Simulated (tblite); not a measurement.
Compound: C5H13O2P.
SMILES with atom numbers: `[CH3:1][CH2:2][P@:3]([CH3:4])(=[O:5])[CH2:6][O:7][CH3:8]` (hydrogens: H9, H10, H11 on C1; H12, H13 on C2; H14, H15, H16 on C4; H17, H18 on C6; H19, H20, H21 on C8)

Cartesian coordinates in Å at the GFN2-xTB level; atoms count from 1:
```xyz
21
C5H13O2P angstrom
C     -1.7931    0.6598    1.6250
C     -1.3735    0.9047    0.1841
P     -0.9276   -0.6929   -0.6117
C     -0.4865   -0.2805   -2.3397
O     -1.9343   -1.7551   -0.4757
C      0.6807   -1.1796    0.1557
O      1.5890   -0.1155    0.0636
C      2.8418   -0.4182    0.6261
H     -2.2196    1.5586    2.0663
H     -0.9395    0.3539    2.2262
H     -2.5367   -0.1346    1.6575
H     -2.2063    1.3174   -0.3915
H     -0.5269    1.5868    0.1206
H     -1.3750    0.0977   -2.8418
H     -0.1713   -1.1992   -2.8317
H      0.3097    0.4558   -2.3743
H      1.0452   -2.0766   -0.3721
H      0.4919   -1.4716    1.2013
H      3.4662    0.4637    0.4956
H      3.3061   -1.2743    0.1214
H      2.7507   -0.6486    1.6948
```

Calculated harmonic vibrations of the isolated species, GFN2-xTB (tblite), most abundant isotopes, no scaling. Against measured fundamentals such values can be off by several per cent, at times by over 20. One conformer, not necessarily the lowest.

Harmonic wavenumbers (cm⁻¹): 39.5, 77.2, 85.8, 105.6, 158.4, 163.3, 191.5, 212.9, 244.0, 262.2, 278.0, 325.0, 383.5, 389.6, 652.1, 718.7, 747.2, 763.7, 813.4, 846.4, 873.7, 971.3, 990.9, 1005.9, 1076.7, 1107.6, 1129.6, 1158.5, 1160.7, 1213.9, 1241.4, 1253.7, 1277.9, 1306.5, 1402.3, 1406.9, 1421.1, 1430.5, 1433.6, 1456.1, 1467.2, 1489.4, 1491.4, 1495.8, 2816.7, 2851.6, 2901.3, 2923.6, 2946.5, 2994.6, 3005.5, 3009.3, 3022.8, 3027.3, 3028.9, 3034.0, 3047.6.

A = 2082, B = 1222, C = 991.0 MHz; mass 136.065 u (most abundant isotopes); point group C1, symmetry number 1.

Task: Zero-point energy?

Result: ½Σν̃ = 38165 cm⁻¹ = 109.12 kcal/mol.

Task: Give the ideal-gas entropy at 350 K and 1 bar in the rigid-rotor, harmonic-oscillator model (classical rotation).

Result: Translation 41.46, rotation 29.71, vibration 42.40: S = 113.6 cal/(mol K).

Task: And Cp and H(350 K) − H(0)?

Result: Cp = 47.43 cal/(mol K), of which vibrations give 39.48 (their classical limit is 57 R = 113.3); H(350 K) − H(0) = 10.29 kcal/mol without the zero-point energy, 7.51 from vibrations.

Task: Blend soft modes into free rotors: weight 1/[1 + (100 cm⁻¹/ν̃)⁴] for the oscillator and the rest for a rotor with moment μB/(μ + B), μ = h/(8π²ν), B = 10⁻⁴⁴ kg m². What vibrational entropy results?

Result: 39.06 cal/(mol K) in place of 42.40, which changes −T·S at 350 K by +1.17 kcal/mol.

Task: What must be added to the electronic energy to get the Gibbs energy at 350 K and 1 bar?

Result: ZPE + [H(350 K) − H(0)] − T·S = 109.12 + 10.29 − 39.75 = 79.66 kcal/mol.

Hindered rotation and anharmonicity are outside this model. Other conformers, if any are populated, would add a mixing term that is left out. The structure is chiral; the term R ln 2 for an equal mix with its mirror image is left out.
